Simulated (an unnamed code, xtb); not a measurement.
# Two isomers of C3H7FOS2

Structure a: `CO[C@H](F)SSC`, a singlet. Structure b: `CSSCOCF`, a singlet. Both are isolated molecules in the gas phase, relaxed with PBE-D3(BJ)/def2-SVP, each in the lowest conformer that the search found.

a (Å):

```xyz
14

C     0.0555    2.0213    0.8674
C     1.7006    0.4595    0.2569
C    -0.5815   -1.3537   -2.1226
F     2.4318    1.4086   -0.4327
O     0.3631    0.7795    0.2368
S     1.9532   -1.2230   -0.4385
S     1.2001   -1.0130   -2.3589
H    -1.0437    2.1330    0.8345
H     0.5308    2.8737    0.3389
H     0.3895    2.0252    1.9310
H     2.1177    0.4138    1.2973
H    -1.0372   -1.2799   -3.1313
H    -1.0240   -0.5951   -1.4521
H    -0.7408   -2.3730   -1.7219
```

b (Å):

```yaml
atoms:
  - { symbol: C, position_ang: [0.8754, -0.8795, -0.0321] }
  - { symbol: C, position_ang: [-0.2792, 1.3169, -2.7849] }
  - { symbol: C, position_ang: [-1.2162, 2.4342, -0.9336] }
  - { symbol: F, position_ang: [-1.6805, 3.5368, -1.6312] }
  - { symbol: O, position_ang: [-1.2230, 1.2971, -1.7297] }
  - { symbol: S, position_ang: [1.5491, -0.8820, -1.7325] }
  - { symbol: S, position_ang: [1.4777, 1.1315, -2.2557] }
  - { symbol: H, position_ang: [0.9568, -1.9260, 0.3263] }
  - { symbol: H, position_ang: [-0.1863, -0.5708, -0.0371] }
  - { symbol: H, position_ang: [1.4737, -0.2213, 0.6269] }
  - { symbol: H, position_ang: [-0.5311, 0.4751, -3.4558] }
  - { symbol: H, position_ang: [-0.3151, 2.2788, -3.3439] }
  - { symbol: H, position_ang: [-1.9018, 2.2284, -0.0853] }
  - { symbol: H, position_ang: [-0.1853, 2.6716, -0.5765] }
```

Problem. Estimate E(b) − E(a) at the level CCSD(T)/def2-SVP + ΔMP2/def2-TZVPP.

Solution. Calculated at CCSD(T)/def2-SVP + ΔMP2/def2-TZVPP: E(b) − E(a) = −2.9 kcal/mol, so structure b lies lower.

How the difference moves with the method:

```tsv
level	geometry	E(b) − E(a) (kcal/mol)	departure from the last row (kcal/mol)	job, with rough time for the two
GFN2-xTB	GFN2-xTB	−2.1	+0.9	optimisation
HF/STO-3G	GFN2-xTB	+2.8	+5.7	single point, 0.4 s
r2SCAN-D4/def2-SVP	GFN2-xTB	−1.8	+1.2	single point, 3.8 s
PBE-D3(BJ)/def2-SVP	PBE-D3(BJ)/def2-SVP	−2.4	+0.5	optimisation, 29 s
HF/def2-SVP	PBE-D3(BJ)/def2-SVP	−2.8	+0.1	part of the CCSD(T) run
MP2/def2-SVP	PBE-D3(BJ)/def2-SVP	−2.4	+0.6	part of the CCSD(T) run
CCSD(T)/def2-SVP	PBE-D3(BJ)/def2-SVP	−2.3	+0.7	single point
CCSD(T)/def2-SVP + ΔMP2/def2-TZVPP	PBE-D3(BJ)/def2-SVP	−2.9		single point, 74 s
```

As drawn, both hold the same kinds of bond in the same numbers. Structure a has 2 methyl groups, b 1.

HF/STO-3G puts the two in the other order. The largest departure from CCSD(T)/def2-SVP + ΔMP2/def2-TZVPP is that of HF/STO-3G, 5.7 kcal/mol. The last row adds to CCSD(T) the change of the MP2 difference between the two basis sets, here −0.7 kcal/mol.

With thermal terms from frequencies at re-optimised GFN2-xTB minima (ideal gas, soft modes damped towards free rotors, one conformer each, 298.15 K, 1 atm): on the last row, ΔE + ΔZPE = −2.5, ΔH = −2.7, ΔG = −2.5 kcal/mol.

The correlated steps freeze 15 core orbitals. Mirror images aren't counted in ΔG. Run with the unnamed code, xtb 6.7.1; the last row on 4 threads of Arm Neoverse V1 on a shared host.
